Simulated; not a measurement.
Values are calculated unless marked as measured or tabulated.
Fr21+, configuration [Kr] 4d10 4f14 5p6 (not the ground configuration).

Code: a radial shooting solver on a logarithmic mesh with Libxc functionals. Model: scalar-relativistic Kohn-Sham, TASK exchange with Perdew-Wang LDA correlation, spin-unpolarised, spherical densities, finite nucleus; meta-GGA in the generalised Kohn-Sham scheme; Fermi nuclear charge, rms radius 5.6951 fm.

Energy parts (eV):
| part | energy |
|---|---|
| total | -655185.90 |
| kinetic | 754202.01 |
| electron-nucleus | -1612767.91 |
| Hartree | 214422.07 |
| exchange-correlation | -11042.08 |

Orbitals (lengths in bohr, moments of r in powers of bohr; r(max) is where P^2 peaks):
[
 {"orbital": "1s", "occ.": "2", "eigenvalue (eV)": "-101942.9", "r(max)": "0.008955", "<r^2>": "0.0003059"},
 {"orbital": "2s", "occ.": "2", "eigenvalue (eV)": "-19100.81", "r(max)": "0.05254", "<r^2>": "0.004603"},
 {"orbital": "2p", "occ.": "6", "eigenvalue (eV)": "-16230.72", "r(max)": "0.04426", "<r^2>": "0.004008"},
 {"orbital": "3s", "occ.": "2", "eigenvalue (eV)": "-5093.637", "r(max)": "0.1483", "<r^2>": "0.02948"},
 {"orbital": "3p", "occ.": "6", "eigenvalue (eV)": "-4281.976", "r(max)": "0.1496", "<r^2>": "0.03101"},
 {"orbital": "3d", "occ.": "10", "eigenvalue (eV)": "-3514.052", "r(max)": "0.1220", "<r^2>": "0.02572"},
 {"orbital": "4s", "occ.": "2", "eigenvalue (eV)": "-1600.490", "r(max)": "0.3312", "<r^2>": "0.1375"},
 {"orbital": "4p", "occ.": "6", "eigenvalue (eV)": "-1332.089", "r(max)": "0.3510", "<r^2>": "0.1579"},
 {"orbital": "4d", "occ.": "10", "eigenvalue (eV)": "-1039.869", "r(max)": "0.3544", "<r^2>": "0.1722"},
 {"orbital": "4f", "occ.": "14", "eigenvalue (eV)": "-722.0505", "r(max)": "0.3111", "<r^2>": "0.1738"},
 {"orbital": "5p", "occ.": "6", "eigenvalue (eV)": "-574.5990", "r(max)": "0.7417", "<r^2>": "0.6489"}
]

The highest occupied level is 5p at -574.60 eV. The density falls to 0.001 e/bohr^3 at r = 1.69 bohr. The electron density at the nucleus is 4.473e+06 e/bohr^3 (large components only).

Empty levels of this run are not shown, since the potential may be unsettled where no density lies.

Run time: the run behind this took 0.12 s on one thread of Arm Neoverse V2. The host was shared with other jobs.
